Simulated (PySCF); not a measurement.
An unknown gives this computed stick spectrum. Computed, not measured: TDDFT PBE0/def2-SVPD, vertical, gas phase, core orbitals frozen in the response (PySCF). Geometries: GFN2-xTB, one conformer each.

| state | ν̃ (cm⁻¹) | f | main configurations (H = HOMO, L = LUMO) |
| --- | --- | --- | --- |
| S1 | 42830 | 0.019 | H→L (55%), H-1→L+1 (21%), H→L+1 (14%) |
| S2 | 48260 | 0.068 | H→L+1 (40%), H-1→L (34%), H→L (23%) |
| S3 | 50880 | 0.0002 | H→L+2 (95%) |
| S4 | 54700 | 0.342 | H-1→L (46%), H→L+1 (43%) |
| S5 | 55270 | 0.0018 | H-1→L+2 (97%) |
| S6 | 55660 | 0.580 | H-1→L+1 (68%), H→L (18%) |

Triplets computed (Tamm–Dancoff): 4.04, 4.55 eV.

Task: Which candidate is it? All have the formula C6H4ClF.
A. `C=C1C=C(Cl)/C1=C\F`
B. `Fc1ccccc1Cl`
C. `C=C1C=C(Cl)/C1=C/F`

Result: B. Its S1, at 5.31 eV, is the highest among the candidates; the nearest of the others has S1 at 4.79 eV. S1 is HOMO→LUMO (55%), HOMO-1→LUMO+1 (21%), HOMO→LUMO+1 (14%). Löwdin shares by element: HOMO carbon 49% or more, chlorine 21% (atoms not listed hold the other 30%); LUMO carbon 73% or more (atoms not listed hold the other 27%). At the same level the other candidates give, for their lowest levels:
- `C=C1C=C(Cl)/C1=C/F`: 4.78 eV (f 0.109); 4.90 eV (f 0.006); 6.11 eV (f 0.522); 6.16 eV (f 0.005); 6.40 eV (f 0.550); T1 2.95 eV; HOMO -6.87, LUMO -1.34 eV
- `C=C1C=C(Cl)/C1=C\F`: 4.79 eV (f 0.119); 4.86 eV (f 0.004); 6.12 eV (f 0.539); 6.31 eV (f 0.000); 6.34 eV (f 0.525); T1 2.95 eV; HOMO -6.90, LUMO -1.39 eV

Run times: 3 timed runs behind this (TDDFT PBE0/def2-SVPD; inputs of 12 atoms) took 22 to 49 s of wall time each, on one thread of Arm Neoverse V2 (where recorded). Some hosts were shared, so the times are rough.
